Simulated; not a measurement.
Species: the astatine ion At4+. Configuration: [Hg] 6p1.

Method: Dirac Kohn-Sham, LDA (Slater exchange, Perdew-Wang correlation), spin-unpolarised, spherical densities, finite nucleus; open shells are shared between the two j in proportion to 2j + 1; Fermi nuclear charge, rms radius 5.5391 fm; computed with a radial shooting solver on a logarithmic mesh with Libxc functionals.

Energy parts (hartree):
| part | energy |
|---|---|
| total | -22903.9763 |
| kinetic | 26994.5647 |
| electron-nucleus | -58125.0967 |
| Hartree | 8628.6501 |
| exchange-correlation | -402.0943 |

Orbitals (lengths in bohr, moments of r in powers of bohr):
orbital,occ.,eigenvalue (hartree),<1/r>,<r^4>,<r^2>,<r>
1s1/2,2,-3514.751,107.1,2.964e-07,0.0003258,0.01530
2s1/2,2,-637.9904,26.65,0.00004178,0.004861,0.06363
2p1/2,2,-614.1256,26.63,0.00002437,0.003397,0.05198
2p3/2,4,-518.6872,20.80,0.00004104,0.004573,0.06127
3s1/2,2,-156.8139,9.758,0.001500,0.03146,0.1654
3p1/2,2,-145.8951,9.676,0.001289,0.02846,0.1560
3p3/2,4,-124.3852,8.145,0.001888,0.03473,0.1729
3d3/2,4,-106.4085,8.050,0.001223,0.02634,0.1498
3d5/2,6,-101.8808,7.718,0.001369,0.02803,0.1549
4s1/2,2,-38.09288,4.162,0.03208,0.1493,0.3634
4p1/2,2,-33.28775,4.056,0.03338,0.1504,0.3634
4p3/2,4,-27.90599,3.524,0.04792,0.1806,0.3986
4d3/2,4,-20.06573,3.335,0.05348,0.1849,0.4002
4d5/2,6,-19.06169,3.218,0.05939,0.1950,0.4112
4f5/2,6,-8.83270,2.906,0.07874,0.2043,0.4148
4f7/2,8,-8.59373,2.862,0.08317,0.2101,0.4207
5s1/2,2,-8.38623,1.775,0.6897,0.6960,0.7884
5p1/2,2,-6.65923,1.658,0.8883,0.7808,0.8329
5p3/2,4,-5.55049,1.463,1.317,0.9494,0.9186
5d3/2,4,-3.07999,1.209,2.905,1.358,1.090
5d5/2,6,-2.93216,1.166,3.293,1.446,1.125
6s1/2,2,-2.14073,0.7203,18.85,3.649,1.811
6p1/2,0.333333,-1.68900,0.6362,30.24,4.595,2.030
6p3/2,0.666667,-1.51475,0.5752,42.74,5.485,2.219

The highest occupied level is 6p3/2 at -41.218 eV. The electron density at the nucleus is 3.489e+06 e/bohr^3.

The calculation behind this needed 0.22 s of wall time on one thread (processor not recorded).
